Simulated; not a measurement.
Several starts with the same atoms were relaxed. [C3H11OSi]+, drawn as C[Si](C)(C)[OH2+]. Multiplicity 1 throughout.

Start A:

```xyz
16

C     -0.0204     1.5937    -1.0835
Si     0.1866    -0.0500    -0.1772
C     -0.5972    -1.5984    -0.9198
C      1.6371    -0.2309     1.0170
O     -1.2637     0.2045     1.2793
H      0.6776     1.6624    -1.9143
H      0.1753     2.4474    -0.4381
H     -1.0182     1.7127    -1.5015
H     -1.1208    -1.3806    -1.8490
H     -1.3271    -2.0292    -0.2396
H      0.1368    -2.3749    -1.1270
H      1.6594    -1.2145     1.4814
H      2.5817    -0.1036     0.4944
H      1.6140     0.5119     1.8136
H     -1.1189     0.7147     2.0852
H     -2.2020     0.1350     1.0794
```
Charge +1, spin multiplicity 1.

The numbers are results of B3LYP (VWN5)/def2-TZVP, restricted, not measurements.

```csv
,start,first stationary point,final structure,"point group; torsions C1-Si2-C3-H9, C1-Si2-C4-H12 (°)",ΔE (kcal/mol)
A,"torsions set: C1-Si2-C3-H9 = 0 deg, C1-Si2-C4-H12 = 180 deg",minimum,same bonds,"Cs; -48, 171",0.0
B,reference geometry (rough xTB geometry),minimum,same bonds,"Cs; -171, 171",0.0
C,"torsions set: C1-Si2-C3-H9 = 60 deg, C1-Si2-C4-H12 = 120 deg",minimum,same bonds,"Cs; 70, 171",0.0
D,"torsions set: C1-Si2-C3-H9 = 0 deg, C1-Si2-C4-H12 = 0 deg",minimum,same bonds,"Cs; -48, 48",0.0
E,flat 2D drawing taken as the geometry,minimum,same bonds,"Cs; 169, 72",0.0
```

ΔE is the electronic energy of the final structure above the lowest one found. Bonds are judged by distance (1.2 times the sum of covalent radii, 1.32 for bridging hydrogen, 1.5 where pieces are held stiffly; atoms across a flat four-ring of two O, N, S or halogen bridges, and doubly bridged s-block atoms, are not joined). These are local relaxations, not a global search.
E: The run left the plane of its flat start without a push: numerical noise or an electronic solution of lower symmetry broke it.
